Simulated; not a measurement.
The numbers below are computed, except where a source is named.
Species: Am. Configuration: [Rn] 5f7 7s1.75 7p0.25 (fractional occupations, a model configuration).

Code: a radial shooting solver on a logarithmic mesh with Libxc functionals. Model: Dirac Kohn-Sham, BLYP, spin-unpolarised, spherical densities, point nucleus; open shells are shared between the two j in proportion to 2j + 1.

Energy parts (hartree):
| part | energy |
|---|---|
| total | -30522.2580 |
| kinetic | 38183.4079 |
| electron-nucleus | -79525.0296 |
| Hartree | 11329.2791 |
| exchange-correlation | -509.9153 |

Orbitals (lengths in bohr, moments of r in powers of bohr; <r^-3> diverges for s and p1/2):
| orbital | occ. | eigenvalue (hartree) | <r^4> | <r^-3> | <1/r> | <r> |
|---|---|---|---|---|---|---|
| 1s1/2 | 2 | -4606.417 | 1.641e-07 | - | 130.7 | 0.01299 |
| 2s1/2 | 2 | -870.8232 | 0.00002191 | - | 33.25 | 0.05371 |
| 2p1/2 | 2 | -840.2652 | 0.00001243 | - | 33.10 | 0.04332 |
| 2p3/2 | 4 | -674.8888 | 0.00002483 | 39740 | 23.65 | 0.05398 |
| 3s1/2 | 2 | -222.0278 | 0.0007789 | - | 12.04 | 0.1401 |
| 3p1/2 | 2 | -208.1957 | 0.0006576 | - | 11.92 | 0.1314 |
| 3p3/2 | 4 | -169.7639 | 0.001088 | 9995 | 9.416 | 0.1505 |
| 3d3/2 | 4 | -148.2567 | 0.0006823 | 1785 | 9.321 | 0.1295 |
| 3d5/2 | 6 | -140.6109 | 0.0007863 | 1347 | 8.834 | 0.1351 |
| 4s1/2 | 2 | -57.58601 | 0.01556 | - | 5.161 | 0.3036 |
| 4p1/2 | 2 | -51.30687 | 0.01573 | - | 5.043 | 0.3015 |
| 4p3/2 | 4 | -41.12411 | 0.02474 | 2684 | 4.183 | 0.3388 |
| 4d3/2 | 4 | -31.24860 | 0.02546 | 452.9 | 4.006 | 0.3342 |
| 4d5/2 | 6 | -29.39827 | 0.02879 | 332.3 | 3.835 | 0.3452 |
| 4f5/2 | 6 | -16.39790 | 0.02901 | 83.71 | 3.581 | 0.3314 |
| 4f7/2 | 8 | -15.90244 | 0.03077 | 78.00 | 3.517 | 0.3367 |
| 5s1/2 | 2 | -12.92569 | 0.2695 | - | 2.313 | 0.6263 |
| 5p1/2 | 2 | -10.43149 | 0.3195 | - | 2.198 | 0.6492 |
| 5p3/2 | 4 | -7.92442 | 0.5086 | 657.7 | 1.874 | 0.7291 |
| 5d3/2 | 4 | -4.29467 | 0.8350 | 93.01 | 1.653 | 0.8091 |
| 5d5/2 | 6 | -3.92201 | 0.9599 | 67.10 | 1.587 | 0.8372 |
| 6s1/2 | 2 | -1.86679 | 6.723 | - | 0.9648 | 1.388 |
| 6p1/2 | 2 | -1.14632 | 11.31 | - | 0.8493 | 1.558 |
| 6p3/2 | 4 | -0.75673 | 22.02 | 95.35 | 0.7067 | 1.827 |
| 7s1/2 | 1.75 | -0.14959 | 546.7 | - | 0.3112 | 4.033 |
| 5f5/2 | 3 | -0.12054 | 15.00 | 7.626 | 1.024 | 1.340 |
| 5f7/2 | 4 | -0.07823 | 21.60 | 6.779 | 0.9857 | 1.408 |
| 7p1/2 | 0.0833333 | -0.05355 | 2348 | - | 0.2233 | 5.606 |
| 7p3/2 | 0.166667 | -0.03416 | 5385 | 4.562 | 0.1821 | 6.858 |

The highest occupied level is 7p3/2 at -0.930 eV. Summed over all electrons, <r^2> = 103.3 bohr^2, which gives a Langevin (diamagnetic) susceptibility term of -81.8 x 10^-6 cm^3/mol.

Time and hardware: the calculation behind this needed 0.24 s (wall time) on one thread (processor not recorded).
